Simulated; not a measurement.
# Reading a saddle point

A first-order saddle point of CH$_{5}$BS$_{2}$, closed shell, PBE0-D4/def2-TZVP, with one imaginary mode of 835i cm⁻¹:

B1  (-0.364, -0.298, -0.166)
S2  (0.723, 0.756, -1.568)
S3  (-1.802, -0.731, -0.991)
H4  (-0.604, 0.325, -2.053)
C5  (0.306, -0.473, 1.224)
H6  (0.295, 1.968, -1.170)
H7  (1.257, -1.007, 1.138)
H8  (-0.344, -1.033, 1.899)
H9  (0.533, 0.492, 1.688)
(Å)

Computed with an electronic-structure code (basis: def2-TZVPP and def2-QZVPP); correlated methods freeze the cores. Extrapolation: Hartree–Fock as exp(−7.88 √X), correlation as X^−2.97.

(1) Which contacts change along the imaginary mode, and what lies on either side? (A judgement: the text doesn't fix the answer.)

(2) Which side is lower, and how far does the saddle lie above each? (To be estimated.)

T1 diagnostic: at most 0.017.

## Answers

(1) Computed: The step is CH₅BS₂ ([CH3][B]([SH])[SH]) → CH₃BS ([CH3][B][S]) + H₂S, with the molecules in contact on both sides. Shortening one way: S2–H4; lengthening the same way: B1–S2, S3–H4.
```
 pair  one side (Å)  saddle (Å)  other side (Å)
S2–H4          2.89        1.48            1.34
B1–S2          1.80        2.06            3.77
S3–H4          1.34        1.92            2.94
```

(2) The calculation gives: The side with B1–S2, S3–H4 short is lower by 99.6 kJ/mol; the saddle lies 184.4 kJ/mol above it and 84.8 kJ/mol above the other (CCSD(T) at an estimated basis limit (MP2 extrapolated from triple and quadruple zeta, plus CCSD(T) − MP2 in triple zeta); electronic energies).

Labels in which every atom is bracketed show which atoms are joined, not bond orders.

For scale, one of the runs: CCSD(T)/def2-TZVPP, 216 basis functions, launched by `dft run in.yaml --threads 4 --pin off --events-out ev --progress --plain --max-ram 9574MiB`. The run took 38 s on 4 CPU threads of an Arm Neoverse V2 (shared host), with 3 GiB of host memory at its peak.
